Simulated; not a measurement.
Reactions of `C[S][Zn][Br]`.

Program: an electronic-structure code. Geometries: PBE0-D4/def2-TZVP. ΔE: electronic, gas phase. CBS: MP2 limit from def2 TZ/QZ plus the TZ coupled-cluster correction, frozen cores. This one scheme is used for every species. For Br outer-core shells are correlated without core-valence functions, which leaves a few kJ/mol of doubt a bond. Scalar relativity is left out up to krypton. One conformer a species, not always the lowest.

Task: Order these by ΔE at CCSD(T)/CBS, lowest first. (Best estimate.)
A. `C[S][Zn][Br]` + H₂ → `C[S][ZnH]` + HBr
B. `C[S][Zn][Br]` + HBr → `[Br][Zn][Br]` + CH₃SH
C. `C[S][Zn][Br]` + `CN(C)[SiH](O)O` → `C[N](C)[Zn][Br]` + `CS[SiH](O)O`
D. `C[S][Zn][Br]` + HCl → `[Cl][Zn][Br]` + CH₃SH
E. `C[S][Zn][Br]` + CH₃SH → `C[S][Zn][S]C` + HBr

Result: B (-64.2 kJ/mol), D (-46.2 kJ/mol), E (+68.0 kJ/mol), C (+85.8 kJ/mol), A (+138.2 kJ/mol).

Largest T1 diagnostic: 0.014, for `C[S][ZnH]`.

Wall-clock times of runs on species here: PBE0-D4/def2-TZVP vibrational analysis (10 runs), 0.15 s to 6.3 min each. They ran on 2 to 4 threads of various AMD EPYC, Arm Neoverse and Intel Xeon processors (where recorded), plus one NVIDIA H100 GPU for 2 of the runs. Some shared hosts and GPUs; development build.
